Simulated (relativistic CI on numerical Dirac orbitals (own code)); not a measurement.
# Line list: Electric-dipole lines, Bk³¹⁺

Calculated at this level of theory: Dirac-Coulomb-Breit CI, KLI orbitals optimised for each configuration, model QED, unscaled Slater integrals (own radial code, finite nucleus).

CI space (outside the closed core [Kr] 4d10): 4f14.5s2.5p4, 4f14.5s.5p5, 4f14.5s2.5p3.5d, 4f14.5p6, 4f14.5s.5p4.5d, 4f14.5s2.5p3.5f, 4f14.5s2.5p3.5g, 4f14.5s.5p4.5f, 4f13.5s2.5p5, 4f14.5p5.5d, 4f14.5s.5p3.5d2. Double excitations out of closed p, d and f shells are left out; levels of such configurations are missing from the list, as are those of other unlisted configurations, and high levels can miss mixing partners.

| λ vac (nm) | Lower | Upper | A (s⁻¹) | log gf | S velocity/length |
| --- | --- | --- | --- | --- | --- |
| 5.4435 | 4f14.5s2.5p4 3P_2 [1] | 4f14.5s2.5p3.5d 3D°_3 [26] | 4.33e+11 | 0.13 | 0.86 |
| 5.4590 | 4f14.5s2.5p4 3P_1 [3] | 4f14.5s2.5p3.5d 3D°_2 [67] | 9.14e+11 | 0.31 | 0.89 |
| 5.4623 | 4f14.5s2.5p4 3P_2 [1] | 4f14.5s2.5p3.5d 3S°_1 [24] | 2.75e+12 | 0.57 | 0.85 |
| 5.4767 | 4f14.5s2.5p4 1S_0 [2] | 4f14.5s2.5p3.5d 3D°_1 [31] | 1.42e+12 | 0.28 | 0.86 |
| 5.4797 | 4f14.5s2.5p4 3P_2 [1] | 4f14.5s2.5p3.5d 3P°_2 [23] | 2.54e+12 | 0.76 | 0.86 |
| 5.4997 | 4f14.5s2.5p4 3P_2 [1] | 4f14.5s2.5p3.5d 3D°_3 [22] | 2.00e+12 | 0.80 | 0.88 |
| 5.5018 | 4f14.5s2.5p4 1S_0 [2] | 4f14.5s2.5p3.5d 3D°_1 [28] | 1.12e+12 | 0.18 | 0.86 |
| 5.5130 | 4f14.5s2.5p4 3P_1 [3] | 4f14.5s2.5p3.5d 3P°_1 [64] | 1.60e+12 | 0.34 | 0.87 |
| 5.5346 | 4f14.5s2.5p4 1D_2 [4] | 4f14.5s2.5p3.5d 3D°_2 [67] | 9.39e+11 | 0.33 | 0.83 |
| 5.5499 | 4f14.5s2.5p4 1D_2 [4] | 4f14.5s2.5p3.5d 1F°_3 [65] | 1.95e+12 | 0.80 | 0.89 |
| 6.4245 | 4f14.5s2.5p3.5d 3D°_2 [5] | 4f14.5s.5p4.5d 3G_3 [58] | 8.47e+11 | 0.56 | 0.93 |
| 6.4487 | 4f14.5s2.5p3.5d 3D°_2 [5] | 4f14.5s.5p4.5d 3D_2 [57] | 9.73e+11 | 0.48 | 0.99 |
| 6.4761 | 4f14.5s2.5p3.5d 3D°_3 [11] | 4f14.5s.5p4.5d 3D_2 [76] | 8.52e+11 | 0.43 | 1.08 |
| 6.4812 | 4f14.5s2.5p3.5d 3G°_5 [29] | 4f14.5s.5p4.5d 3F_4 [145] | 9.57e+11 | 0.73 | 1.01 |
| 6.4856 | 4f14.5s2.5p3.5d 3P°_0 [6] | 4f14.5s.5p4.5d 3D_1 [59] | 9.61e+11 | 0.26 | 0.97 |
| 6.5158 | 4f14.5s2.5p3.5d 3F°_3 [8] | 4f14.5s.5p4.5d 3G_3 [58] | 1.28e+12 | 0.76 | 1.02 |
| 6.5326 | 4f14.5s2.5p3.5d 3D°_1 [7] | 4f14.5s.5p4.5d 3D_2 [57] | 8.45e+11 | 0.43 | 1.01 |
| 6.5424 | 4f14.5s2.5p3.5d 3F°_4 [9] | 4f14.5s.5p4.5d 3F_4 [69] | 1.01e+12 | 0.77 | 1.08 |
| 6.6298 | 4f14.5s2.5p3.5d 3F°_4 [9] | 4f14.5s.5p4.5d 3D_3 [66] | 7.72e+11 | 0.55 | 1.11 |
| 6.7061 | 4f14.5s2.5p3.5d 3D°_2 [5] | 4f14.5s.5p4.5d 3D_1 [52] | 9.19e+11 | 0.27 | 1.11 |
| 6.7264 | 4f14.5s2.5p3.5d 3D°_3 [11] | 4f14.5s.5p4.5d 3D_3 [72] | 7.69e+11 | 0.56 | 1.06 |
| 6.7455 | 4f14.5s2.5p4 3P_2 [1] | 4f14.5s.5p5 1P°_1 [14] | 5.31e+11 | 0.04 | 1.11 |
| 6.8334 | 4f14.5s2.5p4 1D_2 [4] | 4f14.5s.5p5 3P°_1 [39] | 1.36e+12 | 0.46 | 0.98 |
| 6.8478 | 4f14.5s2.5p3.5d 3D°_2 [10] | 4f14.5s.5p4.5d 3D_3 [63] | 4.66e+11 | 0.36 | 1.06 |
| 6.9266 | 4f14.5s2.5p3.5d 3G°_5 [29] | 4f14.5s.5p4.5d 3G_5 [130] | 6.61e+11 | 0.72 | 1.07 |
| 6.9413 | 4f14.5s2.5p3.5d 3D°_3 [11] | 4f14.5s.5p4.5d 3F_4 [69] | 4.99e+11 | 0.51 | 1.12 |
| 7.0560 | 4f14.5s2.5p3.5d 3F°_3 [8] | 4f14.5s2.5p3.5f 1G_4 [49] | 7.63e+11 | 0.71 | 1.02 |
| 7.0839 | 4f14.5s2.5p4 3P_2 [1] | 4f14.5s.5p5 3P°_2 [13] | 4.96e+11 | 0.27 | 1.03 |
| 7.1763 | 4f14.5s2.5p3.5d 3F°_4 [9] | 4f14.5s.5p4.5d 5F_5 [56] | 6.00e+11 | 0.71 | 1.03 |
| 7.2286 | 4f14.5s2.5p3.5d 3G°_4 [20] | 4f14.5s2.5p3.5f 1H_5 [99] | 4.42e+11 | 0.58 | 1.04 |
| 7.8326 | 4f14.5s2.5p3.5d 3G°_5 [29] | 4f14.5s2.5p3.5f 3H_6 [105] | 7.62e+11 | 0.96 | 1.03 |
| 7.8780 | 4f14.5s2.5p3.5d 3F°_4 [27] | 4f14.5s2.5p3.5f 3G_5 [102] | 4.48e+11 | 0.66 | 0.99 |
| 7.9429 | 4f14.5s2.5p3.5d 3F°_4 [9] | 4f14.5s2.5p3.5f 3G_5 [47] | 4.56e+11 | 0.68 | 0.94 |
| 7.9531 | 4f14.5s.5p5 3P°_2 [13] | 4f14.5s.5p4.5d 3D_3 [72] | 7.94e+11 | 0.72 | 0.91 |
| 8.0385 | 4f14.5s.5p5 1P°_1 [14] | 4f14.5s.5p4.5d 3D_2 [76] | 8.22e+11 | 0.60 | 0.91 |
| 8.0458 | 4f14.5s2.5p4 3P_1 [3] | 4f14.5s2.5p3.5d 3P°_2 [37] | 7.59e+11 | 0.57 | 0.81 |
| 8.0742 | 4f14.5s2.5p4 3P_0 [15] | 4f14.5s2.5p3.5d 3D°_1 [80] | 1.47e+12 | 0.63 | 0.79 |
| 8.1077 | 4f14.5s2.5p3.5d 3D°_3 [11] | 4f14.5s2.5p3.5f 3F_4 [51] | 3.85e+11 | 0.53 | 1.02 |
| 8.2111 | 4f14.5s2.5p4 1D_2 [4] | 4f14.5s2.5p3.5d 3P°_2 [37] | 5.94e+11 | 0.48 | 0.74 |
| 8.2672 | 4f14.5s2.5p4 3P_1 [3] | 4f14.5s2.5p3.5d 3S°_1 [35] | 6.81e+11 | 0.32 | 0.77 |
| 8.3156 | 4f14.5s2.5p4 1D_2 [4] | 4f14.5s2.5p3.5d 1F°_3 [36] | 9.09e+11 | 0.82 | 0.85 |
| 8.3386 | 4f14.5s2.5p4 3P_1 [3] | 4f14.5s2.5p3.5d 3D°_2 [34] | 4.20e+11 | 0.34 | 0.81 |
| 8.4578 | 4f14.5s2.5p4 3P_2 [1] | 4f14.5s2.5p3.5d 3D°_3 [11] | 6.79e+11 | 0.71 | 0.84 |
| 8.5161 | 4f14.5s2.5p4 1D_2 [4] | 4f14.5s2.5p3.5d 3D°_2 [34] | 2.92e+11 | 0.20 | 0.75 |
| 8.7241 | 4f14.5s2.5p4 1S_0 [2] | 4f14.5s2.5p3.5d 3D°_1 [12] | 3.56e+11 | 0.09 | 0.73 |

Terms are leading LS components. Brackets give the number of a level in order of energy, since labels repeat. The list gives strong lines, with weight on those to low levels, among the lowest 200 of 550 levels, so that lines to higher ones, which can be the strongest, are missing. Levels whose partners in the same complex of configurations lie outside the list can be far off, and so can their lines. Rates are taken at the computed energies, electric ones in the length gauge. A velocity-to-length ratio far from 1 marks an uncertain rate.

At this charge energies of transitions that change n are usually good to better than 1 %, and those within a shell (Δn = 0) to a few per cent.

LS names give the leading component of a level, which can be under half, so a name can repeat, a term be missing and a line seem to break the LS rules.

The run behind this needed 1.1 s on one thread of Arm Neoverse V1. The host was shared with other jobs, which can slow a run.
